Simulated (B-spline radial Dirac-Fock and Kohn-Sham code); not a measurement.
## Magnetic form factor of the 5d shell of Hs³³⁺

System: hassium as Hs³³⁺, 1s2 2s2 2p6 3s2 3p6 3d10 4s2 4p6 4d10 4f14 5s2 5p6 5d7 (predicted ground configuration).

The run's input, task.json:

```json
{"items": [{
  "Z": 108,
  "q": 33,
  "cfg": [[1, 0, 2], [2, 0, 2], [2, 1, 6], [3, 0, 2], [3, 1, 6], [3, 2, 10], [4, 0, 2], [4, 1, 6], [4, 2, 10], [4, 3, 14], [5, 0, 2], [5, 1, 6], [5, 2, 7]],
  "A": 269,
  "rrms": 5.9666,
  "do": ["scatter"],
  "s": [0.0, 0.09, 0.11, 0.13, 0.16, 0.2, 0.24, 0.29, 0.35, 0.43, 0.52, 0.63, 0.76, 0.93, 1.13, 1.37, 1.67, 2.03, 2.46, 2.99, 3.63, 4.42, 5.37],
  "pz": [0, 0.1, 0.2, 0.3, 0.4, 0.5, 0.6, 0.8, 1.0, 1.2, 1.4, 1.6, 1.8, 2.0, 2.5, 3.0, 4.0, 5.0, 7.0, 10.0, 15.0, 20.0, 30.0, 40.0, 60.0, 100.0],
  "hv_scatter": [1000, 5000, 10000, 17479.3, 30000, 50000, 200000, 1000000]
}]}
```

Launch: `python xray_run.py task.json out`

The computed values come from a radial atomic solver: relativistic Hartree-Fock (Dirac-Fock) wave functions, averaged over the configuration. ⟨j_K⟩ is the integral of the 5d radial density with the spherical Bessel function j_K(4πsr), s = sin θ/λ.

```tsv
s (Å⁻¹)	⟨j0⟩	⟨j2⟩	⟨j4⟩
0	1.0000	0.0000	0.0000
0.09	0.9785	0.0086	0.0000
0.11	0.9680	0.0127	0.0001
0.13	0.9555	0.0176	0.0001
0.16	0.9333	0.0263	0.0002
0.2	0.8975	0.0402	0.0006
0.24	0.8552	0.0563	0.0012
0.29	0.7946	0.0788	0.0024
0.35	0.7131	0.1080	0.0049
0.43	0.5950	0.1475	0.0103
0.52	0.4589	0.1880	0.0197
0.63	0.3026	0.2250	0.0362
0.76	0.1507	0.2438	0.0612
0.93	0.0238	0.2260	0.0963
1.13	-0.0278	0.1621	0.1273
1.37	-0.0059	0.0723	0.1339
```

Radial moments of the shell: ⟨r²⟩ = 0.3637, ⟨r⁴⟩ = 0.1835, ⟨r⁶⟩ = 0.1173 in powers of bohr.
